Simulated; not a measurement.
Species: Np40+. Configuration: [Kr] 4d10 4f7. All-electron calculation, Dirac Kohn-Sham, PBE, spin-unpolarised, spherical densities, finite nucleus; open shells fill j = l - 1/2 first; Fermi nuclear charge, rms radius 5.7436 fm. Program: a radial shooting solver on a logarithmic mesh with Libxc functionals.

Unscreened Slater integrals over Kohn-Sham orbitals (cm^-1). Large and small components are both included.

\begin{tabular}{lr}
integral & value \\ \hline
F0(4f7/2,4f7/2) & 639000 \\
F2(4f7/2,4f7/2) & 340240 \\
F4(4f7/2,4f7/2) & 222490 \\
F6(4f7/2,4f7/2) & 162940 \\
F0(4f7/2,4f5/2) & 642960 \\
F2(4f7/2,4f5/2) & 341690 \\
F4(4f7/2,4f5/2) & 223280 \\
G2(4f7/2,4f5/2) & 337970 \\
G4(4f7/2,4f5/2) & 220960 \\
G6(4f7/2,4f5/2) & 161800 \\
F0(4f7/2,4d5/2) & 609620 \\
F2(4f7/2,4d5/2) & 303740 \\
F4(4f7/2,4d5/2) & 197150 \\
G1(4f7/2,4d5/2) & 312200 \\
G3(4f7/2,4d5/2) & 215030 \\
G5(4f7/2,4d5/2) & 157870 \\
F0(4f7/2,4d3/2) & 618590 \\
F2(4f7/2,4d3/2) & 309880 \\
G3(4f7/2,4d3/2) & 221570 \\
G5(4f7/2,4d3/2) & 162120 \\
F0(4f5/2,4f5/2) & 647010 \\
F2(4f5/2,4f5/2) & 343270 \\
F4(4f5/2,4f5/2) & 224180 \\
F0(4f5/2,4d5/2) & 612970 \\
F2(4f5/2,4d5/2) & 303650 \\
F4(4f5/2,4d5/2) & 196520 \\
G1(4f5/2,4d5/2) & 308640 \\
G3(4f5/2,4d5/2) & 212670 \\
G5(4f5/2,4d5/2) & 156160 \\
F0(4f5/2,4d3/2) & 622110 \\
F2(4f5/2,4d3/2) & 310000 \\
G1(4f5/2,4d3/2) & 324470 \\
G3(4f5/2,4d3/2) & 221850 \\
F0(4d5/2,4d5/2) & 593890 \\
F2(4d5/2,4d5/2) & 302530 \\
F4(4d5/2,4d5/2) & 205460 \\
F0(4d5/2,4d3/2) & 601750 \\
F2(4d5/2,4d3/2) & 305570 \\
G2(4d5/2,4d3/2) & 303100 \\
G4(4d5/2,4d3/2) & 205940 \\
F0(4d3/2,4d3/2) & 610080 \\
F2(4d3/2,4d3/2) & 309420 \\
\end{tabular}

Timing: the calculation behind this took 0.12 s of wall time on one thread (processor not recorded).
